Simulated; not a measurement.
The numbers below are computed, except where a source is named.
All-electron atom: Mc I in [Rn] 5f14 6d10 7s2 7p3 (a chosen configuration; the ground configuration is not known). Code: a radial shooting solver on a logarithmic mesh with Libxc functionals. Model: Dirac Kohn-Sham, PBE, spin-unpolarised, spherical densities, finite nucleus; open shells fill j = l - 1/2 first; Fermi nuclear charge, rms radius 6.1 fm (estimated from 0.836 A^(1/3) + 0.57 fm).

Radial electron density D(r) = 4 pi r^2 rho(r):

r (bohr),D(r) (e/bohr)
0.0005125,45.22
0.0006063,54.12
0.0007114,63.81
0.0008416,75.34
0.0009876,87.62
0.001168,101.9
0.001371,116.6
0.001622,133.0
0.001903,149.2
0.002251,166.2
0.002642,181.5
0.003125,195.9
0.003668,206.9
0.004304,214.2
0.005091,217.1
0.005975,214.9
0.007068,207.9
0.008294,198.1
0.009811,187.2
0.01151,179.6
0.01362,178.2
0.01598,185.1
0.01891,200.2
0.02219,217.6
0.02625,231.4
0.0308,233.6
0.03614,223.3
0.04276,205.9
0.05018,195.6
0.05936,202.4
0.06965,222.7
0.0824,239.3
0.09669,231.8
0.1144,200.5
0.1342,173.2
0.1588,171.3
0.1863,186.1
0.2187,185.3
0.2587,150.9
0.3035,107.2
0.3591,81.89
0.4214,79.95
0.4985,79.96
0.585,69.30
0.692,51.88
0.812,37.75
0.9606,27.88
1.127,21.36
1.333,15.87
1.565,11.48
1.836,7.899
2.172,4.994
2.549,3.012
3.016,1.655
3.539,0.8896
4.186,0.4475
4.912,0.2254
5.811,0.1040
6.819,0.04562
8.067,0.01667
9.467,0.005291
11.2,0.001235
13.14,0.0002330

D(r) has 5 maxima, at r = 0.00513, 0.0291, 0.0858, 0.202, 0.464 bohr, and minima at 0.0129, 0.0514, 0.148, 0.395 bohr, inside which lie 2.30, 10.45, 30.38, 63.79 electrons.

Time and hardware: the run behind this took 0.25 s of wall time on one thread (processor not recorded).
